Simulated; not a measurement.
SiH2Me(nBu) (C₅H₁₄Si), relaxed as a singlet with RKS PBE-D4/def2-SVP, starting from the GFN2-xTB geometry. Force threshold 0.02 eV/Å.

Start:

```csv
atom,x (Å),y (Å),z (Å)
Si1,-1.026,0.664,-1.704
H2,-0.527,1.977,-2.137
H3,-0.619,-0.347,-2.691
C4,-2.919,0.711,-1.575
H5,-3.251,1.447,-0.848
H6,-3.322,-0.252,-1.275
H7,-3.366,0.969,-2.530
C8,-0.294,0.230,-0.002
C9,1.231,0.175,-0.009
C10,1.838,-0.079,1.372
C11,1.552,-1.478,1.906
H12,-0.615,0.967,0.739
H13,-0.688,-0.732,0.331
H14,1.562,-0.608,-0.695
H15,1.617,1.124,-0.389
H16,2.921,0.057,1.307
H17,1.454,0.663,2.075
H18,2.068,-1.635,2.851
H19,0.488,-1.622,2.075
H20,1.894,-2.231,1.199
```

```csv
step,energy (eV),largest force component (eV/Å),SCF passes
1,-13273.4561,1.045,20
2,-13273.5937,0.292,19
3,-13273.6066,0.059,20
4,-13273.6073,0.023,20
5,-13273.6073,0.023,13
6,-13273.6074,0.002,20
```

Force components are those of the run's own axes.

End:

Cartesian coordinates in Å:
```
Si -1.059 0.664 -1.690
H -0.540 2.005 -2.152
H -0.626 -0.359 -2.713
C -2.949 0.710 -1.594
H -3.289 1.471 -0.862
H -3.353 -0.274 -1.278
H -3.393 0.960 -2.578
C -0.291 0.237 -0.008
C 1.246 0.198 0.001
C 1.874 -0.098 1.374
C 1.560 -1.488 1.930
H -0.659 0.982 0.734
H -0.714 -0.741 0.313
H 1.602 -0.562 -0.731
H 1.638 1.171 -0.367
H 2.976 0.023 1.292
H 1.539 0.679 2.098
H 2.067 -1.661 2.901
H 0.473 -1.632 2.099
H 1.895 -2.285 1.232
```

By distances, no bond broke or formed. The bond that changes most is Si1–H3, from 1.47 to 1.51 Å (atoms count from 1).

No frequencies were taken in this run, so the end may be a saddle point.

Hardware: 4 threads of Intel Xeon on a shared host. Wall time 19 s.
